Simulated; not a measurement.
Reaction (substitution at a C–F bond): `O/C(F)=N/[SiH3]` + NH₃ → `N/C(O)=N\[SiH3]` + H–F

Program: an electronic-structure code. Geometries: PBE0-D4/def2-TZVP. ΔE: electronic, gas phase. CCSD(T)/CBS adds triple-zeta CCSD(T) − MP2 to the extrapolated MP2 energy (def2 sets, frozen cores). This one scheme is used for every species. Double bonds are as drawn, so ΔE can hold a change between cis and trans. Functionals use def2-TZVPP. B3LYP here is the variant with VWN-RPA as its local correlation; programs differ in this. Each species was taken in one conformer, which may not be the lowest.

Task: Is it downhill or uphill in electronic energy at CCSD(T)/CBS, and by how much? (Best estimate.)

Result: The calculation gave: Downhill: ΔE = -43.3 kJ/mol.

Task: What do these levels give: r2SCAN-D4, PBE0-D4, B3LYP-D4, ωB97M-V, B2PLYP, r2SCAN, HF/def2-TZVPP, MP2/def2-TZVPP, CCSD/def2-TZVPP, CCSD(T)/def2-TZVPP, MP2/def2-QZVPP, CCSD/CBS(def2)? (An estimate is asked.)

Result: Computed: r2SCAN-D4 -34.3, PBE0-D4 -41.7, B3LYP-D4 -37.4, ωB97M-V -34.5, B2PLYP -34.8, r2SCAN -33.1, HF/def2-TZVPP -28.2, MP2/def2-TZVPP -45.1, CCSD/def2-TZVPP -36.5, CCSD(T)/def2-TZVPP -37.4, MP2/def2-QZVPP -48.6, CCSD/CBS(def2) -42.5 kJ/mol.

Largest T1 diagnostic among the species: 0.013.

In def2-TZVPP, CCSD(T) changes the Hartree–Fock value by −9.2 kJ/mol (the triples alone add −0.8 kJ/mol) and MP2 changes it by −17.0 kJ/mol. The D4 term adds −7.2 kJ/mol with B3LYP and −3.8 kJ/mol with PBE0; it sums over pairs of atoms, weighted by their polarisabilities, and B3LYP, whose exchange is more repulsive, gets the larger term. From PBE to PBE0 (25 % exact exchange), in def2-TZVPP and without D4, ΔE moves by −4.6 kJ/mol.

Wall times of runs on species here (2 to 11 atoms): B97M-V/def2-TZVPP single point (3 runs), 0.45 to 8 s each on 2 threads; r2SCAN-D4/def2-TZVPP single point (4 runs), 0.5 to 4.9 s each on 2 to 4 threads; PBE0-D4/def2-TZVP vibrational analysis (3 runs), 1.2 s to 2.1 min each on 2 threads; CCSD(T)/def2-TZVPP single point (4 runs), 0.25 s to 2.6 min each on 2 to 4 threads. They ran on various AMD EPYC and Arm Neoverse processors (where recorded). Some hosts were shared, and the program was a development build.
